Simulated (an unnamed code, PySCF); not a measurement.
Gas-phase reaction R1 + R2 → P1, each structure at its B3LYP-D3(BJ)/def2-TZVP stationary point, reached from a drawn start (curvature not checked).
R1: H4O4Si (SMILES O[Si](O)(O)O), charge 0, multiplicity 1.
P1, ClH5O4Si (SMILES Cl.O[Si](O)(O)O) (charge 0, multiplicity 1):
```xyz
11

Si     0.210     0.572     0.013
O      1.192     0.283     1.280
H      0.835     0.382     2.166
O     -1.241    -0.134     0.386
H     -2.016     0.227    -0.057
O     -0.130     2.140    -0.281
H      0.498     2.650    -0.799
O      0.915    -0.041    -1.318
H      1.183    -0.965    -1.297
Cl    -0.466    -3.131    -0.217
H     -0.981    -1.983     0.123
```
R2: HCl (SMILES Cl), charge 0, multiplicity 1.

| level | reaction energy (meV) | minus MP2/CBS(aug-cc-pV(T+d)Z, aug-cc-pV(Q+d)Z) + ΔCCSD(T)/aug-cc-pV(D+d)Z |
|---|---|---|
| HF/aug-cc-pV(Q+d)Z | -48.9 | 189.3 |
| PBE-D3(BJ)/def2-TZVPPD | -286.2 | -48.0 |
| PBE-D4/def2-TZVPPD | -289.3 | -51.1 |
| BLYP/def2-TZVPPD | -130.7 | 107.6 |
| r2SCAN/def2-TZVPPD | -251.8 | -13.6 |
| r2SCAN-D4/def2-TZVPPD | -274.0 | -35.7 |
| BHLYP-D3(BJ)/def2-TZVPPD | -255.2 | -17.0 |
| M06-2X/def2-TZVPPD | -240.9 | -2.7 |
| CAM-B3LYP/def2-TZVPPD | -195.6 | 42.6 |
| CAM-B3LYP-D3(BJ)/def2-TZVPPD | -261.2 | -23.0 |
| CAM-B3LYP-D4/def2-TZVPPD | -263.8 | -25.6 |
| MP2/aug-cc-pV(D+d)Z | -277.4 | -39.1 |
| SCS-MP2/aug-cc-pV(T+d)Z | -212.2 | 26.0 |
| MP2/CBS(aug-cc-pV(T+d)Z, aug-cc-pV(Q+d)Z) + ΔCCSD(T)/aug-cc-pV(D+d)Z | -238.2 | 0.0 |

 The comparison column counts from a level with limits of its own.

P less R. No zero-point or thermal terms. One arrangement of each flexible species, with no search for the lowest. No counterpoise correction.

Frozen-core correlation throughout. CBS(a, b) extrapolates the correlation energy as X⁻³ and adds the Hartree–Fock energy of set b.

The values were computed with the unnamed code with Gaussian orbitals; PySCF for M06-2X and the D3/D4 terms. All values are computed, each at the level named.
